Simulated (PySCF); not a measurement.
Cost against result

Saddle point of C$_{2}$H$_{8}$AlN, singlet (C₂H₈AlN ([CH3][NH][AlH][CH3]) → CH₄AlN ([CH3][N][AlH]) + CH₄; bonds formed: C2–H5; bonds broken: Al1–C2, N3–H5), PBE0-D4/def2-TZVP structure:

| atom | x (Å) | y (Å) | z (Å) |
| --- | --- | --- | --- |
| Al1 | 0.5457 | 0.2419 | 1.1406 |
| C2 | 1.4389 | 1.0878 | -0.6510 |
| N3 | -0.6520 | -0.4810 | 0.2114 |
| C4 | -1.8171 | -1.2764 | 0.0416 |
| H5 | 0.3877 | 0.3471 | -0.5989 |
| H6 | 1.3988 | 0.6834 | 2.3970 |
| H7 | 2.4278 | 0.6657 | -0.4450 |
| H8 | 1.3963 | 2.1224 | -0.2955 |
| H9 | 1.3515 | 1.1347 | -1.7400 |
| H10 | -2.6317 | -0.7061 | -0.4274 |
| H11 | -2.2194 | -1.6809 | 0.9805 |
| H12 | -1.6265 | -2.1385 | -0.6135 |

Barriers are electronic and count from the start structure reached by relaxing down the imaginary mode.

PySCF 2.14 with density fitting (its default auxiliary sets; JK sets also for MP2 and CCSD(T)); basis: as named in each row; cores frozen in the correlated methods. B3LYP uses VWN-RPA correlation. Extrapolation: Hartree–Fock as exp(−7.88 √X), correlation as X^−2.97.

Times are rough, for one single point on 4 threads of a shared host (Intel Xeon).

The estimate by CCSD(T) at an estimated basis limit (MP2 extrapolated from triple and quadruple zeta, plus CCSD(T) − MP2 in triple zeta) is 73.27 kcal/mol.

```
   method       basis  time (s)  barrier (kcal/mol)  method less estimate
       HF      STO-3G         2              150.24                 76.97
 B3LYP-D4       6-31G        12               77.81                  4.55
  PBE0-D4    def2-SVP        17               71.11                 -2.15
      MP2  def2-QZVPP        17               70.73                 -2.53
   PBE-D4    def2-SVP        18               63.98                 -9.28
    SPW92  def2-TZVPP        25               60.72                -12.55
 BHLYP-D4  def2-TZVPP        37               79.57                  6.30
  PBE0-D4  def2-TZVPP        38               70.93                 -2.33
 B3LYP-D4  def2-TZVPP        39               72.12                 -1.15
   PBE-D4  def2-TZVPP        41               64.41                 -8.86
r2SCAN-D4  def2-TZVPP        76               68.66                 -4.61
  CCSD(T)    def2-SVP       320               75.71                  2.45
  wB97M-V  def2-TZVPP       760               74.54                  1.27
  CCSD(T)  def2-TZVPP      1600               74.02                  0.76
```

All methods are single points on the PBE0-D4 structures.

No T1 diagnostic of these runs exceeds 0.021.

Labels in which every atom is bracketed show which atoms are joined, not bond orders.
